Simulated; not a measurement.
Cost and result for the atomization energy of CH6SeSiSn (`[CH2]1[Se][SiH2][SnH2]1`) (10 atoms, 10 bonds).

Z-matrix (Å, degrees):
```
Sn
Se 1 3.235
C 1 2.173 2 36.6
Si 1 2.554 2 44.9 3 -179.1
H 1 1.709 2 125.4 3 -81.2
H 1 1.709 2 124.4 3 82.4
H 3 1.089 1 113.3 2 -117.1
H 3 1.089 1 113.4 2 117.1
H 4 1.488 1 118.8 2 -113.3
H 4 1.488 1 118.6 2 113.3
```

The species carries charge 0 and has multiplicity 1. Correlated methods include outer-core shells of Se, Sn, which these sets cover unevenly. Scalar relativity is left out up to krypton. Sn takes the def2 core potential. The structure was optimised at the PBE0-D4/def2-TZVP level. Program: an electronic-structure code. All runs use 4 threads of a server CPU on a shared host. Times are those of one run each, without the atoms' runs, and a repeat can differ threefold. Electronic energies, without spin–orbit coupling; frozen cores. CCSD(T)/CBS adds CCSD(T) − MP2 in def2-TZVPP to the MP2 limit, and its time is that of the two runs behind it. T1 = 0.012. With those shells the extrapolation isn't a true limit. B3LYP takes the VWN-RPA correlation (the form of Gaussian; ORCA's B3LYP/G).

CCSD(T)/CBS is a level of theory with its own doubt, some kJ/mol a heavy atom from the limit and from the frozen cores, so smaller differences don't rank the functionals.

```csv
level,functions,wall time,atomization (kcal/mol),difference from CCSD(T)/CBS,per bond
LDA (SPW92)/def2-TZVPP,255,2.6 s,803.1,91.4,9.1
revPBE-D4/def2-TZVPP,255,3.2 s,693.4,-18.3,-1.8
PBE-D4/def2-TZVPP (with forces),255,4.1 s,708.9,-2.8,-0.3
PBE0-D4/def2-TZVPP,255,5.5 s,702.9,-8.8,-0.9
r2SCAN-D4/def2-TZVPP (with forces),255,7 s,705.9,-5.8,-0.6
B3LYP-D4/def2-TZVPP (with forces),255,9 s,700.0,-11.7,-1.2
B2PLYP/def2-TZVPP,255,11 s,690.4,-21.3,-2.1
CCSD(T)/def2-SVP,120,12 s,651.9,-59.8,-6.0
ωB97X-V/def2-TZVPP,255,14 s,711.6,-0.1,0.0
ωB97M-V/def2-TZVPP (with forces),255,18 s,702.7,-9.0,-0.9
MP2/def2-QZVPP,478,35 s,701.0,-10.7,-1.1
CCSD(T)/def2-TZVPP,255,3.6 min,689.9,-21.8,-2.2
CCSD(T)/CBS(def2),–,4.2 min,711.7,0.0,0.0
```

In def2-TZVPP, CCSD(T) changes the Hartree–Fock value by +189.5 kcal/mol (the triples alone add +12.1 kcal/mol) and MP2 changes it by +187.8 kcal/mol; breaking electron pairs costs correlation energy, which Hartree–Fock lacks. The D4 term adds +11.6 kcal/mol with B3LYP and +6.0 kcal/mol with PBE0; it sums over pairs of atoms, weighted by their polarisabilities, and B3LYP, whose exchange is more repulsive, gets the larger term. At CCSD(T), def2-SVP lies −59.8 kcal/mol from the extrapolated value and def2-TZVPP −21.8 kcal/mol: correlation converges slowly with the basis, and small sets miss more of it in the bonded molecule than in its fragments.

Spin–orbit coupling would lower the free Sn atoms strongly, and the atomization energy with them, by more than many differences here. For some Ge, Se and Sn compounds the MP2-based and the directly extrapolated limit differ by 10 to 25 kJ/mol.

Hardware for the timed runs behind this: 2 to 4 threads of Intel Xeon Platinum 8259CL (where recorded). Some machines were shared with other jobs. The program was a development build.
